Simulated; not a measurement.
Fe I, 26 electrons, occupied as [Ar] 3d5 4s2 4p1 (not the ground configuration).

Method: non-relativistic Kohn-Sham, r2SCAN, spin-polarised, spherical densities, point nucleus; open shells are filled with parallel spins first; meta-GGA in the generalised Kohn-Sham scheme; computed with a radial shooting solver on a logarithmic mesh with Libxc functionals.

Energy parts (hartree):
part                       energy
total                 -1263.44830
kinetic                1262.48984
electron-nucleus      -2999.95454
Hartree                 529.36174
exchange-correlation    -55.34535

Orbitals (lengths in bohr, moments of r in powers of bohr):
orbital,occ.,eigenvalue (hartree),<1/r>
1s up,1,-255.9233,25.51
1s down,1,-255.9229,25.51
2s up,1,-30.29967,5.474
2s down,1,-30.17230,5.490
2p up,3,-26.12025,5.411
2p down,3,-26.02404,5.425
3s up,1,-3.87696,1.739
3s down,1,-3.59823,1.722
3p up,3,-2.63262,1.616
3p down,3,-2.35469,1.597
3d up,5,-0.62372,1.300
3d down,0,-0.36000,1.236
4s up,1,-0.30473,0.4804
4s down,1,-0.23291,0.4400
4p up,1,-0.11460,0.3674
4p down,0,-0.06457,0.3405

The highest occupied level is 4p up at -3.119 eV. The configuration is held as typed, so some empty levels lie below it. Spin moment in Bohr magnetons: 6. The spin density at the nucleus is 0.437 e/bohr^3 (1s 0.011, 2s -2.797, 3s 1.829, 4s 1.395), a Fermi contact field of 22.9 T. The density falls to 0.001 e/bohr^3 at r = 4.74 bohr. The electron density at the nucleus is 1.192e+04 e/bohr^3. Summed over all electrons, <r^2> = 46.68 bohr^2, which gives a Langevin (diamagnetic) susceptibility term of -37 x 10^-6 cm^3/mol.

Time and hardware: the run behind this took 0.23 s of wall time on one thread (processor not recorded).
